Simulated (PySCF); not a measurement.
## Heavy-atom effects in In(H2O)Me3 (SMILES [CH3][In]([CH3])([CH3])<-[OH2])

Bonds: In1-O2, In1-C5, In1-C9, In1-C13. O2 carries H3, H4; C5 carries H6, H7, H8; C9 carries H10, H11, H12; C13 carries H14, H15, H16.

Level of theory for the GIAO shieldings: PBE0/pcSseg-1 (x2c-TZVPall-2c with s functions decontracted on In), gas phase, Gaussian nuclear model, structure from PBE0-D3(BJ)/def2-SVP (PySCF 2.14 with density-fitted X2C routines).

Equivalent atoms are averaged.

Isotropic shieldings, SFX2C-1e:
```json
{"atoms": "In1", "σ (ppm)": "2518"}
{"atoms": "O2", "σ (ppm)": "312.4"}
{"atoms": "C5/C9/C13", "σ (ppm)": "193.7"}
{"atoms": "H3/H4", "σ (ppm)": "29.81"}
{"atoms": "H6/H7/H8/H10/H11/H12/H14/H15/H16", "σ (ppm)": "31.53"}
```

**Question.** Give the shieldings of the two-component calculation and the changes.

**Answer.** 
```
                           atoms  place against the nearest atom past Zn  spin change  σ, full (ppm)
                             In1                                  itself         +795           3313
                              O2                                  bonded         +6.4          318.9
                       C5/C9/C13                                  bonded         -4.6          189.1
                           H3/H4                            2 bonds away        +0.05          29.86
H6/H7/H8/H10/H11/H12/H14/H15/H16                            2 bonds away        -0.05          31.48
```

Spin change: spin–orbit X2C less spin-free X2C; at a heavy nucleus it also holds the spin-dependent field terms, which shield all compounds of the element alike (a few ppm at F already). Among H and C the largest spin change is at C5/C9/C13 (bonded): deshielded by 4.6 ppm, so its chemical shift rises against a spin-free estimate.

**Question.** How much does spin–orbit coupling lower the total energy, and what happens to the HOMO–LUMO gap?

**Answer.** With screened-nuclear spin–orbit coupling the energy falls by 19.7 eV, nearly all of it in the cores of the heavy atoms; the gap goes from 6.55 to 6.52 eV.

Run times: of two timed runs behind this (inputs of 16 atoms), the shorter needed 70 s of wall time and the longer 2.8 min, on one thread of AMD EPYC 7R43. The hosts were shared with other jobs.
